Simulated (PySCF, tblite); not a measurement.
C₄H₉ClSi.
Numbering: `[SiH3:1][C@H:2]1[CH2:3][C@H:4]([Cl:5])[CH2:6]1` (hydrogens: H7, H8, H9 on Si1; H10 on C2; H11, H12 on C3; H13 on C4; H14, H15 on C6)

Structure used (GFN2-xTB), in Å, numbered top down from 1:
```
atom  x, y, z in Å
Si1   -2.0033   -0.2010    0.1527
C2    -0.3360    0.6884   -0.0506
C3     0.7229    0.3160    1.0075
C4     1.4002   -0.5713   -0.0357
Cl5    3.1678   -0.4185   -0.1688
C6     0.5806    0.0944   -1.1398
H7    -1.7675   -1.6393    0.2910
H8    -2.8143    0.0575   -1.0369
H9    -2.6579    0.3127    1.3559
H10   -0.4835    1.7649   -0.1521
H11    1.3474    1.1588    1.2991
H12    0.3763   -0.1931    1.9052
H13    1.1883   -1.6332    0.0873
H14    0.1252   -0.5811   -1.8620
H15    1.1494    0.8528   -1.6748
```

The calculation used CAM-B3LYP/def2-SVPD in PySCF (dipole) on a GFN2-xTB geometry, gas phase.

Masses are those of the commonest isotopes; rigid-rotor values at the optimised geometry. The values belong to one conformer with, in the numbering `[SiH3:1][C@H:2]1[CH2:3][C@H:4]([Cl:5])[CH2:6]1`, Si1–C2–C3–C4 103°, C2–C3–C4–Cl5 134°, C3–C4–C6–C2 -14°, Si1–C2–C6–C4 -103°.

Task: Give the principal moments of inertia and the rotational constants in MHz.

Result: Ia = 67.75, Ib = 497.79, Ic = 515.63 u·Å²; 505379 MHz·u·Å²/I gives A = 7459, B = 1015, C = 980.1 MHz.

Task: Classify the top.

Result: A near-prolate asymmetric top. Ray's parameter κ = (2B − A − C)/(A − C) = -0.989; −1 is the prolate and +1 the oblate limit.

Task: What does the inertial defect say?

Result: Not planar: Δ = Ic − Ia − Ib = -49.91 u·Å². For a rigid frame Δ = −2 Σ m c², so Σ m c² = 24.96 u·Å² lies off the ab plane: 11.38 from hydrogen and 13.58 from heavier atoms. The atom farthest from that plane is 1.80 Å away.

Task: Give the other two planar moments, Paa and Pbb, and the rms extents of the mass along the axes.

Result: Paa = Σ m a² = (Ib + Ic − Ia)/2 = 472.83 and Pbb = Σ m b² = (Ia + Ic − Ib)/2 = 42.79 u·Å². With the mass M = 120.02 u, the rms extents √(P/M) along a, b and c are 1.98, 0.60, 0.46 Å.

Task: List the rotational levels J(Ka,Kc) to J = 3 (MHz).

Result: Above 0(0,0):
J = 1: 1(0,1) 1995, 1(1,1) 8439, 1(1,0) 8474
J = 2: 2(0,2) 5986, 2(1,2) 12395, 2(1,1) 12500, 2(2,1) 31832, 2(2,0) 31833
J = 3: 3(0,3) 11971, 3(1,3) 18328, 3(1,2) 18539, 3(2,2) 37818, 3(2,1) 37819, 3(3,1) 70126, 3(3,0) 70126
The levels of one J sum to (2J + 1)J(J + 1)(A + B + C)/3.

Task: Which lines would a microwave search look for?

Result: The dipole components are |μa| = 1.85 D, |μb| = 0.00 D, |μc| = 0.23 D; the mirror of this Cs structure is the ac plane, so μb vanishes by symmetry and there are no b-type lines. Intensities carry the squares of the components, which stand as 1.00 : 0.02 (a : c). Some lines, for components of 0.1 D or more:

```
type  branch         J(Ka,Kc)    MHz  lower level (cm⁻¹)
   a       R  1(0,1) ← 0(0,0)   1995               0.000
   a       R  3(0,3) ← 2(0,2)   5986               0.200
   c       Q  2(1,2) ← 2(0,2)   6409               0.200
   c       Q  1(1,1) ← 1(0,1)   6444               0.067
   a       R  4(2,3) ← 3(2,2)   7981               1.261
   c       R  3(1,2) ← 2(0,2)  12553               0.200
   c       R  4(1,3) ← 3(0,3)  14619               0.399
   c       R  2(2,1) ← 1(1,1)  23393               0.282
   c       R  3(2,1) ← 2(1,1)  25319               0.417
   c       R  4(2,2) ← 3(1,2)  27263               0.618
   c       R  3(3,1) ← 2(2,1)  38294               1.062
   c       R  4(3,1) ← 3(2,1)  40289               1.262
```

Task: Estimate the classical rotational partition function at 10 K, 50 K and 500 K.

Result: Point group Cs, symmetry number σ = 1; q = (√π/σ)·√((kT/h)³/(ABC)), k/h = 20836.6 MHz/K: 1960 at 10 K, 21900 at 50 K, 692000 at 500 K.

Its GFN2-xTB frequencies are all real (lowest 58 cm⁻¹). These are rigid-rotor constants of the computed structure; measured ground-state constants (B0) also hold zero-point vibration. A rigid rotor knows nothing of internal rotation, which can split or shift real lines. Quadrupole hyperfine structure (35Cl) is left out.

Wall time with 15 atoms in the input: TDDFT CAM-B3LYP/def2-SVPD in PySCF, 74 s, on one thread of Arm Neoverse N1. Time covers all that its run computed. The hosts were shared, so the times are rough.
